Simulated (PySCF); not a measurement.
Input and output

ThO2 (singlet). PySCF 2.14.0, RKS B3LYP, Th Stuttgart RSC 1997 with ECP60, O def2-SVP; non-relativistic Hamiltonian with scalar-relativistic core potentials where named; density fitting; no spin-orbit coupling. Purpose: singlet excitations, Tamm-Dancoff B3LYP.

```python
mol = gto.M(atom='''
Th     0.05502     0.50471     0.00000
O     -0.05274    -0.48375     1.62765
O     -0.05274    -0.48375    -1.62765''',
    basis={'Th': 'Stuttgart RSC 1997', 'O': 'def2-SVP'},
    ecp={'Th': 'Stuttgart RSC 1997'},
    charge=0, spin=0)
mf = dft.RKS(mol, xc='B3LYP')
mf.grids.atom_grid = (50, 194)  # f atoms: unpruned, at least (60, 302)
mf = mf.density_fit()  # fitting sets: Th AutoAux, O def2-universal-JKFIT
mf.conv_tol = 1e-08; mf.max_cycle = 55
mf.kernel(dm0)  # dm0: converged density of the relaxed state
td = mf.TDA(); td.nstates = 8; td.kernel()
```

Run from Python with OMP_NUM_THREADS=2; the lines above give its settings. Where DIIS fails, smearing, a level shift and second-order steps follow.
It took 21 s on 2 threads of AMD EPYC 9R14 (Zen 4), on a shared host, from an already converged density.

Question: Where do the frontier levels lie, over both spins?

Answer: HOMO -6.41 eV, LUMO -2.67 eV. 

Question: What are the Mulliken charges and spins?

Answer: 
```csv
atom,charge (e),spin (e)
Th1,0.944,0.000
O2,-0.472,0.000
O3,-0.472,0.000
```

Question: Which singlet excitations follow (Tamm-Dancoff, 8 states)?

Answer: 
```tsv
state	eV	oscillator strength
1	2.67	0.0020
2	3.25	0.0072
3	3.75	0.0028
4	4.11	0.0000
5	4.18	0.0019
6	4.45	0.0222
7	4.48	0.0000
8	4.64	0.0014
```
Functionals without range separation put charge-transfer states too low; the basis has no diffuse functions.

The geometry was relaxed with BP86 (Th Stuttgart RSC 1997 with ECP60, O def2-SVP).
